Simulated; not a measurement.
GaMe2(nPr) (C₅H₁₃Ga). Charge 0, multiplicity 1. Geometry PBE0-D4/def2-SVP; atoms count from 1.

```xyz
19

C    -2.316    1.611    0.492
C    -1.969   -1.137   -1.504
C     0.823    0.456   -0.312
C     1.398   -0.544    0.697
C     2.915   -0.477    0.826
Ga   -1.152    0.327   -0.458
H    -1.830    2.030    1.386
H    -3.277    1.161    0.785
H    -2.545    2.455   -0.181
H    -2.250   -1.955   -0.817
H    -1.285   -1.557   -2.256
H    -2.894   -0.812   -2.005
H     1.111    1.482   -0.023
H     1.271    0.272   -1.305
H     1.108   -1.572    0.415
H     0.950   -0.375    1.694
H     3.240    0.526    1.147
H     3.298   -1.205    1.560
H     3.403   -0.687   -0.140
```

(1) Estimate the Mulliken populations from the PBE0/def2-TZVP orbitals of the program.

(2) And the Mayer bond orders between heavy atoms (over 0.3)?

Answers

(1) 
```tsv
atom	charge (e)
C1	-0.57
C2	-0.56
C3	-0.35
C4	-0.22
C5	-0.35
Ga6	0.43
H7	0.14
H8	0.14
H9	0.14
H10	0.14
H11	0.14
H12	0.14
H13	0.12
H14	0.11
H15	0.11
H16	0.10
H17	0.11
H18	0.12
H19	0.11
```
Mulliken values depend strongly on the basis.

(2) C1–Ga6 0.97 (1.98 Å); C2–Ga6 0.97 (1.98 Å); C3–C4 1.01 (1.53 Å); C3–Ga6 0.96 (1.98 Å); C4–C5 1.00 (1.52 Å).
